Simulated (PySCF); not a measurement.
# Po(48+) (polonium, charge +48): UHF calculation

Configuration: [Kr], closed-shell 1S. Computed with PySCF 2.14 in an even-tempered Gaussian basis (18 s from 6.1 bohr⁻², ratio 2.5; 14 p from 8 bohr⁻², ratio 2.5; 8 d from 14 bohr⁻², ratio 2.5; 4 f from 42 bohr⁻², ratio 2.7; 4 g from 62 bohr⁻², ratio 2.7), with the spin-free X2C one-electron Hamiltonian (Gaussian nucleus).

```
Total energy             : -20564.651290 hartree
One-electron energy      : -24349.5858 hartree
Hartree (Coulomb) energy : 4095.0559 hartree
Exchange energy          : -310.1213 hartree
⟨S²⟩                     : 0.0000
⟨L²⟩                     : 0.000
Sum of ⟨r⟩               : 6.134 bohr
Sum of ⟨r²⟩              : 1.658 bohr²
```

```csv
shell,electrons,mean orbital energy (hartree),"rms radius, mean of both spins (bohr)"
1s,2,-3531.48796,0.0175
2s,2,-717.39592,0.0705
2p,6,-628.24202,0.0653
3s,2,-241.89045,0.177
3p,6,-215.80819,0.180
3d,10,-189.17113,0.164
4s,2,-112.84931,0.358
4p,6,-102.74280,0.374
```

Spin-orbit coupling, which splits the p, d and f shells strongly at this Z, is absent.

Densities and radii are taken from the X2C orbitals without a picture-change correction, which distorts them close to the nucleus.

Spin-orbit constants ζ (cm⁻¹) from the X2C one-electron operator on these orbitals: bare nucleus, nucleus screened by l(l+1)(2l+1)/3 electrons, and screened by the Breit-Pauli mean field of the electrons.

| shell | bare | screened nucleus | mean field |
| --- | --- | --- | --- |
| 2p | 12060000 | 11770000 | 11670000 |
| 3p | 2839000 | 2771000 | 2749000 |
| 3d | 437000 | 385000 | 376800 |
| 4p | 912600 | 890900 | 884200 |

Time and hardware: the PySCF run behind this took 9.5 s on 2 threads of Arm Neoverse V2. The host was shared, so the time is rough. Work shared with other runs, such as the integrals, isn't counted.
